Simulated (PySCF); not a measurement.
Several molecules and their computed UV-vis stick spectra, shuffled. Computed, not measured: TDDFT B3LYP/def2-SVPD, vertical, gas phase, core orbitals frozen in the response in PySCF. Geometries: PBE0-D3(BJ)/def2-SVP; one conformer of each isolated species. Triplets are in the Tamm–Dancoff approximation. Relativistic effects are left out although some hold elements past zinc.

A. `[GaH2-]([CH]1CC1)[AsH3+]`
B. `[F][Al]([F])([F])<-[SH2]`
C. `CC[C@@H]1COC[C@@H](CF)O1`

Lowest singlet levels (six at most, fewer where fewer were computed) with oscillator strengths:

1. 191 nm (f 0.004); 184 nm (f 0.041); 177 nm (f 0.013); 176 nm (f 0.009); 170 nm (f 0.003); 164 nm (f 0.005); T1 6.40 eV
2. 226 nm (f 0.001); 210 nm (f 0.001); 207 nm (f 0.024); 205 nm (f 0.004); 198 nm (f 0.086); 194 nm (f 0.015); T1 5.35 eV
3. 174 nm (f 0.000); 166 nm (f 0.068); 147 nm (f 0.000); 147 nm (f 0.001); 142 nm (f 0.006); 141 nm (f 0.003); T1 6.61 eV

Question: Match each spectrum to its molecule.

Answer: 1 = C, 2 = A, 3 = B.
- A: S1 at 5.49 eV, HOMO→LUMO (98%); Löwdin shares by element: HOMO carbon 58%, gallium 20% (atoms not listed hold the other 22%); LUMO arsenic 28%, hydrogen 25% or more, gallium 19% (atoms not listed hold the other 28%); HOMO -6.97 and LUMO -0.67 eV.
- B: S1 at 7.11 eV, HOMO→LUMO+1 (97%); Löwdin shares by element: HOMO sulfur 62%, fluorine 25%; LUMO (one of a set within 0.03 eV) sulfur 42%, hydrogen 30%, aluminium 22%; HOMO -9.84 and LUMO -1.34 eV.
- C: S1 at 6.51 eV, HOMO→LUMO (96%); Löwdin shares by element: HOMO oxygen 53%, carbon 17% or more (atoms not listed hold the other 30%); LUMO carbon 27% or more, hydrogen 7% or more (atoms not listed hold the other 66%); HOMO -6.95 and LUMO 0.37 eV.

Run times: 3 timed runs behind this (TDDFT B3LYP/def2-SVPD; inputs of 7 to 23 atoms) took 13 s to 5.8 min of wall time each, on one thread (processor not recorded).
